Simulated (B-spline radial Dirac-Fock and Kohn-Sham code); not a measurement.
X-ray lines that fill the 2p1/2 vacancy in No⁶⁺

System: nobelium as No⁶⁺, [Rn] 5f10.

The run's input, task.json:

```json
{"items": [{
  "Z": 102,
  "q": 6,
  "cfg": [[1, 0, 2], [2, 0, 2], [2, 1, 6], [3, 0, 2], [3, 1, 6], [3, 2, 10], [4, 0, 2], [4, 1, 6], [4, 2, 10], [4, 3, 14], [5, 0, 2], [5, 1, 6], [5, 2, 10], [5, 3, 10], [6, 0, 2], [6, 1, 6]],
  "A": 259,
  "rrms": 5.8989,
  "do": ["binding", "quiet", "decay"],
  "holes": ["K", "L1", "L2", "L3", "M1", "M2", "M3", "M4", "M5", "N1", "N2", "N3", "N4", "N5", "N6", "N7"]
}]}
```

Run with: `python xray_run.py task.json out`

Model: independent-particle rates on relativistic LDA orbitals of the hole state (multipoles up to L = 3, Coulomb Auger matrix elements, transition energies from Dirac-Fock). Program: a radial finite-basis atomic code.

| line | multipole | energy (eV) | rate (s⁻¹) | share (%) |
| --- | --- | --- | --- | --- |
| Lη (L2-M1) | E1 | 20570.1 | 2.32e+14 | 2.15 |
| L2-M3 | E2 | 22542.3 | 1.43e+13 | 0.132 |
| Lβ1 (L2-M4) | E1 | 23223.9 | 8.00e+15 | 74.2 |
| Lγ5 (L2-N1) | E1 | 26151.5 | 6.59e+13 | 0.611 |
| L2-N3 | E2 | 26781.3 | 4.65e+12 | 0.0431 |
| Lγ1 (L2-N4) | E1 | 27106.2 | 1.97e+15 | 18.2 |
| L2-N6 | E2 | 27609.7 | 1.58e+13 | 0.147 |
| L2-O1 | E1 | 27762.5 | 1.88e+13 | 0.174 |
| Lγ6 (L2-O4) | E1 | 28093.4 | 4.52e+14 | 4.19 |
| L2-P1 | E1 | 28201.1 | 4.30e+12 | 0.0399 |

The listed lines hold 99.9 % of the radiative rate. The radiative width is 7.10 eV in the length form and 7.29 eV in the velocity form; the two differ because the transition energies are not eigenvalue differences of the potential that gave the orbitals.

Values without a named source are computed, but for edge energies of neutral atoms, which are taken from tables.
